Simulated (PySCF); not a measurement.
[Cr(NCO)4]2- by CASSCF and spin-orbit coupling

The complex [Cr(NCO)4]2- (charge -2) contains Cr(II), shell d4. The structure is a PBE0-D3(BJ)/def2-SVP, IEF-PCM water geometry optimised for multiplicity 5; coordination nearly square planar, point group D2d, metal–donor distances 2.02 Å.

```
13

Cr    0.0000    0.0000    0.0000
N     2.0179    0.0000    0.0718
C     3.2055    0.0000    0.0691
O     4.4053    0.0000    0.0723
N    -2.0179    0.0000    0.0718
C    -3.2055    0.0000    0.0691
O    -4.4053    0.0000    0.0723
N     0.0000    2.0179   -0.0718
C     0.0000    3.2055   -0.0691
O     0.0000    4.4053   -0.0723
N     0.0000   -2.0179   -0.0718
C     0.0000   -3.2055   -0.0691
O     0.0000   -4.4053   -0.0723
```

Method (PySCF 2.14, density fitting): CASSCF(4,5) with orbitals averaged over all microstates of the shell, strongly contracted NEVPT2 on the averaged canonical orbitals; basis x2c-TZVPall on the metal, x2c-SVPall elsewhere; spin-free X2C; IEF-PCM water; spin-orbit coupling by state interaction with the mean-field operator over all roots.

## Spin-free states

```tsv
2S+1	deg.	symmetry	free-ion term	CASSCF / cm⁻¹	NEVPT2 / cm⁻¹	f(ED)
5	1	5B2	5D 1.00	0	0	–
3	1	3B2	3H 0.69	19460	17955	–
3	2	3E	3H 0.69	19777	18120	–
5	1	5B1	5D 1.00	15278	18351	0
3	1	3A2	3H 0.69	20089	18836	–
3	1	3A1	3G 0.50	22748	20710	–
3	2	3E	3F 0.27	23357	21526	–
3	1	3B2	3F 0.47	24157	21582	–
3	2	3E	3F 0.47	24984	21924	–
5	2	5E	5D 1.00	19404	21989	6.7e-05
3	1	3A2	3P 0.54	25068	22745	–
5	1	5A1	5D 1.00	20840	24372	7.6e-05
1	1	1A1	1I 0.84	27997	25965	–
1	2	1E	1I 0.86	28031	26138	–
1	1	1B2	1I 0.87	28008	26341	–
1	1	1A1	1G 0.67	30925	26412	–
3	1	3B1	3F 0.62	29857	27715	–
1	1	1B1	1G 0.83	32150	29497	–
1	2	1E	1G 0.80	32602	30017	–
1	1	1A2	1G 0.59	33642	30700	–
3	2	3E	3H 0.60	32080	31091	–
3	1	3A2	3H 0.76	32233	31255	–
1	1	1A1	1G 0.36	34482	32106	–
1	2	1E	1I 0.36	36218	32692	–
1	1	1B1	1I 0.49	36913	33619	–
1	1	1B2	1D 0.58	37857	34711	–
3	2	3E	3H 0.47	35084	35167	–
3	1	3B1	3H 0.74	34636	35973	–
3	1	3A2	3F 0.32	36453	36632	–
3	1	3A1	3G 0.49	37872	38576	–
1	1	1A1	1I 0.43	41625	39556	–
3	2	3E	3F 0.43	38825	39630	–
3	1	3A2	3F 0.48	42537	39855	–
3	2	3E	3H 0.50	39671	40417	–
1	2	1E	1I 0.49	42242	40451	–
3	1	3B2	3G 0.41	39786	40489	–
1	1	1B2	1G 0.41	43146	40755	–
3	1	3B1	3G 0.44	41308	41132	–
3	1	3A1	3G 0.74	41637	42740	–
1	1	1A2	1I 0.73	44748	44449	–
3	2	3E	3P 0.36	45762	44905	–
1	1	1B1	1I 0.62	45547	45284	–
1	2	1E	1I 0.60	45816	45322	–
3	2	3E	3F 0.51	47131	45718	–
3	1	3B2	3D 0.70	47589	46489	–
```

Only the lowest 45 spin-free levels are listed. Energies are counted from the ground state at NEVPT2 level. Weights follow the labels. f(ED) is the electric-dipole oscillator strength from the ground state at the fixed geometry, without vibronic coupling; occupations, where given, run over the ligand-field orbitals from the lowest.

## Ligand-field fit

```csv
cm⁻¹,CASSCF
B,938
"B, free ion",1040
C,3547
"C, free ion",3845
rms of the fit,348
```

```csv
orbital,CASSCF / cm⁻¹,metal share,main function
1,0,0.94,z2 1.00
2,1970,0.97,degenerate set
3,1970,0.97,degenerate set
4,5539,0.96,xy 1.00
5,21861,0.91,x2-y2 1.00
```

Angular-overlap fit (CASSCF, isotropic π): NCO eσ = 7871, eπ = 1812; eds = 1535 cm⁻¹ (rms 0).

ζ = 226 cm⁻¹, against 239 for the free ion.

## Spin-orbit levels

```
E / cm⁻¹  deg.             make-up
     0.0     2            1.00 5B2
     4.4     2            1.00 5B2
     5.9     1            1.00 5B2
 17949.8     2            0.98 3B2
 17952.3     1  0.96 3B2 + 0.03 3E
 18086.3     1             0.95 3E
 18096.8     1             1.00 3E
 18119.8     2  0.96 3E + 0.03 5B1
 18124.8     1  0.94 3E + 0.05 5B1
 18135.9     1  0.94 3E + 0.06 5B1
 18343.6     1            0.96 5B1
 18349.3     2            0.96 5B1
 18365.7     1  0.94 5B1 + 0.05 3E
 18366.3     1  0.94 5B1 + 0.06 3E
 18829.3     2            1.00 3A2
 18835.5     1            1.00 3A2
```

Only the lowest levels are listed: 22 of 210 states.

## Magnetism

The ground multiplet follows a spin Hamiltonian with S = 2, g = 1.980, 1.998, 1.998, D = -1.47 cm⁻¹, E/|D| = 0.00 (spin-orbit part alone); the lowest levels hold 100 % of the spin-free ground state. μeff is 4.89 μB at 300 K and 4.85 μB at 10 K; the spin-only value is 4.90 μB.

| T / K | χT / cm³ K mol⁻¹ | μeff / μB |
| --- | --- | --- |
| 2 | 2.537 | 4.50 |
| 5 | 2.852 | 4.78 |
| 10 | 2.940 | 4.85 |
| 20 | 2.967 | 4.87 |
| 30 | 2.972 | 4.88 |
| 50 | 2.976 | 4.88 |
| 75 | 2.978 | 4.88 |
| 100 | 2.979 | 4.88 |
| 150 | 2.982 | 4.88 |
| 200 | 2.984 | 4.88 |
| 250 | 2.986 | 4.89 |
| 300 | 2.988 | 4.89 |

Powder magnetisation at 2 K: 1.07 μB at 0.5 T, 1.84 μB at 1 T, 2.69 μB at 2 T, 3.14 μB at 3 T, 3.61 μB at 5 T, 3.80 μB at 7 T.

NEVPT2 lifts 5B1 from 15278 to 18351 cm⁻¹; on the d shell alone such lifts tend to overshoot. Gaps between spin states lean to high spin in this active space.

The job took 51 s on one thread of Intel Xeon Platinum 8488C (shared host), with 216 basis functions and a peak of 1 GiB, launched as `OMP_NUM_THREADS=1 python lf_run.py task.json out`.
